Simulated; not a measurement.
Values are calculated unless marked as measured or tabulated.
Species: In. Configuration: [Kr] 4d10 5s2 6s1 (not the ground configuration). Code: a radial shooting solver on a logarithmic mesh with Libxc functionals. Model: scalar-relativistic Kohn-Sham, r2SCAN, spin-polarised, spherical densities, finite nucleus; open shells are filled with parallel spins first (spin-orbit coupling, left out, can overturn this in heavy ions); meta-GGA in the generalised Kohn-Sham scheme; Fermi nuclear charge, rms radius 4.6156 fm.

X-ray form factor f0, the Fourier transform of the density (f0(0) = 49):

| sin(theta)/lambda (1/angstrom) | f0 (electrons) |
|---|---|
| 0.05 | 47.529 |
| 0.1 | 45.254 |
| 0.15 | 42.656 |
| 0.2 | 39.727 |
| 0.25 | 36.802 |
| 0.3 | 34.044 |
| 0.4 | 29.228 |
| 0.5 | 25.430 |
| 0.6 | 22.562 |
| 0.8 | 18.727 |
| 1 | 16.030 |
| 1.25 | 13.081 |
| 1.5 | 10.501 |
| 2 | 7.093 |

Cost: the calculation behind this took 0.78 s on one thread (processor not recorded).
